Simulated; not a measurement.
Correlation energies from several functionals, in hartree. Species: Ar3+ [Ne] 3s2 3p3; Eu [Xe] 4f7 6s2; Ra+ [Rn] 7s1. All-electron calculation, non-relativistic Kohn-Sham, exchange-only PBE, spin-polarised, spherical densities, point nucleus. Program: a radial shooting solver on a logarithmic mesh with Libxc functionals. Every spin shell is full or empty, so the densities are truly spherical. Functionals are evaluated on that one density, not self-consistently.

[
 {"functional": "PW92", "Ar3+": "-1.2295", "Eu": "-6.1704", "Ra+": "-9.1456"},
 {"functional": "VWN5", "Ar3+": "-1.2359", "Eu": "-6.1965", "Ra+": "-9.1818"},
 {"functional": "PZ", "Ar3+": "-1.2229", "Eu": "-6.1636", "Ra+": "-9.1564"},
 {"functional": "Wigner", "Ar3+": "-0.71108", "Eu": "-3.2887", "Ra+": "-4.6784"},
 {"functional": "Chachiyo", "Ar3+": "-1.2052", "Eu": "-6.0870", "Ra+": "-9.0492"},
 {"functional": "PBEsol", "Ar3+": "-0.66314", "Eu": "-3.9670", "Ra+": "-6.0428"},
 {"functional": "P86", "Ar3+": "-0.64510", "Eu": "-3.9827", "Ra+": "-6.0762"},
 {"functional": "PW91", "Ar3+": "-0.62535", "Eu": "-3.7924", "Ra+": "-5.7948"},
 {"functional": "AM05", "Ar3+": "-1.1152", "Eu": "-5.7768", "Ra+": "-8.6300"},
 {"functional": "r2SCAN", "Ar3+": "-0.56956", "Eu": "-3.5829", "Ra+": "-5.4580"},
 {"functional": "B95", "Ar3+": "-0.67680", "Eu": "-4.3404", "Ra+": "-6.7345"},
 {"functional": "Tao-Mo", "Ar3+": "-0.51776", "Eu": "-3.4222", "Ra+": "-5.2848"}
]

Timing: 3 timed runs behind this needed 0.17 to 0.45 s of wall time each, on one thread (processor not recorded).
